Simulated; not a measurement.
Gas-phase electronic energies from the program, PBE0-D4/def2-TZVP geometries. CBS: MP2 limit from def2 TZ/QZ plus the TZ coupled-cluster correction, frozen cores. Functionals use def2-TZVPP. B3LYP here is the variant with VWN-RPA as its local correlation; programs differ in this. Each species was taken in one conformer, which may not be the lowest.

`C=[N][AlH][SiH3]` + `CN[SiH2]F` → `CN([SiH3])[SiH2]F` + `C=[N][AlH2]`  (cleavage of the Si–Al bond)

```csv
level,ΔE (kJ/mol),difference from CCSD(T)/CBS
PBE-D4,-19.7,21.7
r2SCAN-D4,-32.8,8.6
B3LYP-D4,-39.5,1.9
ωB97X-V,-39.1,2.3
ωB97M-V,-45.8,-4.4
PBE,-14.5,26.9
r2SCAN,-31.6,9.8
B3LYP,-31.0,10.4
HF/def2-TZVPP,-47.6,-6.2
MP2/def2-TZVPP,-51.3,-9.9
SCS-MP2/def2-TZVPP,-51.6,-10.2
CCSD(T)/def2-TZVPP,-41.0,0.4
MP2/def2-QZVPP,-52.1,-10.7
SCS-MP2/def2-QZVPP,-52.1,-10.7
HF/CBS(def2),-49.5,-8.1
MP2/CBS(def2),-51.7,-10.3
CCSD(T)/CBS,-41.4,0
```

Largest T1 diagnostic among the species: 0.015.

The D4 term adds −8.5 kJ/mol with B3LYP and −4.4 kJ/mol with PBE0; it sums over pairs of atoms, weighted by their polarisabilities, and B3LYP, whose exchange is more repulsive, gets the larger term. From PBE to PBE0 (25 % exact exchange), in def2-TZVPP and without D4, ΔE moves by −6.7 kJ/mol.

CCSD(T)/CBS has its own doubt, a few kJ/mol and more with outer-core shells, so smaller differences from it don't rank the levels.

Wall times of runs on species here (7 to 13 atoms): PBE-D4/def2-TZVPP single point (4 runs), 1.6 to 3.2 s each on 2 to 4 threads; PBE0-D4/def2-TZVP vibrational analysis (3 runs), 51 s to 3.2 min each on 2 threads. They ran on various AMD EPYC, Arm Neoverse and Intel Xeon processors. The hosts were shared with other jobs. The program was a development build.
